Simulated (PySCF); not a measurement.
C₅H₁₅OSi₂, charge +1, singlet, geometry from GFN2-xTB (a state made from the parent by changing its charge). Base run: TPSS/STO-3G (PySCF).

Geometry (Å):
```xyz
23

C      2.4596     1.9250     0.0271
Si     1.7523     0.1892     0.1492
C      2.7716    -1.3636     0.4282
O      0.2126     0.0294     0.0141
Si    -1.5329    -0.1663    -0.1325
C     -1.8789     0.6163    -1.8227
C     -1.7512    -2.0462    -0.0430
C     -2.1637     0.8033     1.3676
H      1.7782     2.5961    -0.4962
H      3.4132     1.9351    -0.4984
H      2.6391     2.3479     1.0149
H      3.3775    -1.6016    -0.4451
H      2.1363    -2.2252     0.6348
H      3.4602    -1.2453     1.2636
H     -1.3231     0.1255    -2.6175
H     -1.6205     1.6719    -1.8429
H     -2.9326     0.5389    -2.0721
H     -1.3986    -2.4512     0.9023
H     -2.7988    -2.3158    -0.1358
H     -1.2169    -2.5551    -0.8414
H     -3.2472     0.7649     1.4206
H     -1.7813     0.3984     2.3011
H     -1.8801     1.8516     1.3225
```
Charge +1, spin multiplicity 1.
All else is at PySCF's defaults.

Each row names what was changed in the base input (with any setting that the change needs).

| change | E (Eh) | HOMO (eV) | HOMO-LUMO gap (eV) | core-seconds (rough) | outcome |
|---|---|---|---|---|---|
| base | -843.74029 | -8.98 | 4.29 | 30 | converged |
| functional = wb97x | -843.57566 | -12.67 | 11.28 | 60 | converged |
| functional = pbe0; dispersion = d4 | -843.10861 | -10.30 | 6.62 | 20 | converged |
| functional = tpssh | -843.72447 | -9.59 | 5.30 | 20 | converged |
| functional = m06 | -843.25766 | -10.18 | 6.43 | 30 | converged |
| functional = pw6b95 | -844.47370 | -10.55 | 6.79 | 30 | converged |
| functional = blyp | -843.36430 | -8.68 | 4.12 | 20 | converged |
| functional = lda,vwn | -838.78842 | -8.64 | 4.00 | 10 | converged |
| functional = blyp; dispersion = d4 | -843.40558 | -8.68 | 4.12 | 10 | converged |
| functional = wb97m_v | - | - | - | - | cut at the time limit |
| functional = pbe; dispersion = d3bj | -842.94813 | -8.73 | 4.08 | 20 | converged |
| functional = x3lyp | -843.40366 | -10.13 | 6.33 | 10 | converged |
| functional = b97m_v | - | - | - | - | cut at the time limit |

Total energies compare only within one method and basis.
